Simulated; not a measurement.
Reaction (redistribution): `B[Se]CC` + `C[B]([SiH3])[SnH3]` → `CC[Se]C` + `B[B]([SiH3])[SnH3]`

Computed with an electronic-structure code on PBE0-D4/def2-TZVP structures; ΔE is electronic, products minus reactants. CCSD(T)/CBS adds triple-zeta CCSD(T) − MP2 to the extrapolated MP2 energy (def2 sets, frozen cores). def2 core potentials past Kr. For Se, Sn outer-core shells are correlated without core-valence functions, which leaves a few kJ/mol of doubt a bond. Scalar relativity is left out up to krypton. One conformer a species, not always the lowest.

```
             level  ΔE (kcal/mol)
     HF/def2-TZVPP           28.5
SCS-MP2/def2-TZVPP           27.7
```

Task: What does CCSD(T)/CBS give? (Best estimate.)

Result: Computed: +27.0 kcal/mol. The listed levels differ from it by 1.5, 0.7 kcal/mol.

Largest T1 diagnostic among the species: 0.016.

From PBE to PBE0 (25 % exact exchange), in def2-TZVPP and without D4, ΔE moves by +1.0 kcal/mol.

CCSD(T)/CBS has its own doubt, a few kJ/mol and more with outer-core shells, so smaller differences from it don't rank the levels.

Wall-clock times of runs on species here (11 to 13 atoms): PBE0-D4/def2-TZVPP single point (4 runs), 2.6 to 4.5 s each; PBE0-D4/def2-TZVP vibrational analysis (2 runs), 2.8 to 4 min each. They ran on 4 threads of Arm Neoverse V1 or Arm Neoverse V2 (where recorded). Some hosts were shared, so the times are rough. The program was a development build.
